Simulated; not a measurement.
The numbers below are computed, except where a source is named.
Species: neutral copernicium. Configuration: [Rn] 5f14 6d10 7s2 (a chosen configuration; the ground configuration is not known).

Code: a radial shooting solver on a logarithmic mesh with Libxc functionals. Model: Dirac Kohn-Sham, PBE, spin-unpolarised, spherical densities, finite nucleus; Fermi nuclear charge, rms radius 6.07 fm (estimated from 0.836 A^(1/3) + 0.57 fm).

Energy parts (eV):
total: -1288622.37
kinetic: 1838852.94
electron-nucleus: -3568384.44
Hartree: 460046.11
exchange-correlation: -19136.98

Orbitals (lengths in bohr, moments of r in powers of bohr):
orbital  occ.  eigenvalue (eV)       <r>
1s1/2       2        -191334.8  0.009826
2s1/2       2        -38862.67   0.04028
2p1/2       2        -37902.27   0.03121
2p3/2       4        -27061.68   0.04461
3s1/2       2        -10401.66    0.1068
3p1/2       2        -9921.243   0.09862
3p3/2       4        -7301.993    0.1225
3d3/2       4        -6537.998    0.1044
3d5/2       6        -6090.332    0.1109
4s1/2       2        -2962.770    0.2292
4p1/2       2        -2725.714    0.2246
4p3/2       4        -1980.188    0.2681
4d3/2       4        -1608.947    0.2595
4d5/2       6        -1488.501    0.2710
4f5/2       6        -1001.313    0.2503
4f7/2       8        -965.9063    0.2557
5s1/2       2        -762.5407    0.4539
5p1/2       2        -656.3185    0.4610
5p3/2       4        -443.3722    0.5467
5d3/2       4        -288.0240    0.5783
5d5/2       6        -257.8738    0.6040
5f5/2       6         -75.1005    0.7031
5f7/2       8         -68.7861    0.7201
6s1/2       2        -134.4054    0.9308
6p1/2       2         -96.2685    0.9940
6p3/2       4         -52.4716     1.232
6d3/2       4         -10.1537     1.666
6d5/2       6          -6.9807     1.826
7s1/2       2          -9.3245     2.463

The highest occupied level is 6d5/2 at -6.981 eV. The electron density at the nucleus is 3.499e+07 e/bohr^3. The density falls to 0.001 e/bohr^3 at r = 4.31 bohr.

The run behind this took 0.22 s of wall time on one thread (processor not recorded).
